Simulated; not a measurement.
All-electron atom: Md V in [Rn] 5f11 (the NIST ground configuration). All-electron calculation, scalar-relativistic Kohn-Sham, exchange-only PBE, spin-polarised, spherical densities, point nucleus; open shells are filled with parallel spins first (spin-orbit coupling, left out, can overturn this in heavy ions). Program: a radial shooting solver on a logarithmic mesh with Libxc functionals.

Local quantities along the radius. ELF = 1/(1 + alpha^2) is the electron localisation function; alpha = (tau - tau_W)/tau_unif compares the Pauli kinetic energy density with that of the uniform gas (summed over spins). tau is taken from the large components.

```
   r/bohr * ELF (the largest magnitude, 1, reaches the edge; | marks zero)
0.0004963 |                                                      *
 0.000678 |                                                      *
0.0009189 |                                                      *
 0.001255 |                                                      *
 0.001701 |                                                      *
 0.002324 |                                                      *
 0.003175 |                                                      *
 0.004304 |                                                      *
 0.005879 |                                                    *
 0.007968 |                                                *
  0.01089 |                                 *
  0.01487 |                   *
  0.02015 |                     *
  0.02753 |                                   *
  0.03732 |                                        *
  0.05098 |                            *
  0.06965 |                   *
  0.09439 |                                  *
    0.129 |                                  *
   0.1748 |                 *
   0.2388 |                                  *
   0.3262 |                                  *
   0.4421 |               *
   0.6039 |                                 *
   0.8185 |                            *
    1.118 |                         *
    1.528 |                             *
     2.07 |                  *
    2.828 |  *
    3.833 *
    5.237 *
```

On this mesh the ELF has minima near r = 0.017, 0.070, 0.17, 0.44, 0.96 bohr, which separate the shells, and maxima near 0.037 (0.75), 0.11 (0.70), 0.28 (0.71), 0.70 (0.62), 1.5 (0.55).

The calculation behind this took 0.52 s (wall time) on one thread (processor not recorded).
